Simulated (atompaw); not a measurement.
## PBEsol PAW (atompaw) dataset for gold, scalar-relativistic all-electron reference.

- Element: gold (Au)
- Generator: atompaw 4.2.0.5
- Type: PAW
- Functional: PBEsol
- Relativity: scalar-relativistic
- Frozen core: [Kr] 4d10 4f14
- Valence charge: 19
- Reference configuration: 5s2 5p6 5d10 6s1 6p0
- Partial waves: 5s (bound): rc 1.20 bohr; 6s (bound): rc 2.00 bohr; 5p (bound): rc 1.20 bohr; 6p (bound, empty): rc 2.00 bohr; 5d (bound): rc 1.95 bohr; 5d channel at 0.85 Ry: rc 2.00 bohr
- Local potential: ultrasoft scheme with l = 3 at 0.5 Ry, radius 1.70 bohr
- Core correction: smooth core density matched at 1.20 bohr
- Augmentation charge: sinc compensation charge, radius 1.80 bohr; PAW radius 2.00 bohr; waves and projectors: custom rrkj gramschmidtortho

(1) Is a potential produced?

## Answers

(1) No. atompaw 4.2.0.5 stopped with "atompaw: The overlap operator has at least one negative eigenvalue!": the overlap operator built from these waves and projectors is not positive definite.

Cost: the atompaw run behind this lasted 13 s of wall time on one thread (processor not recorded).
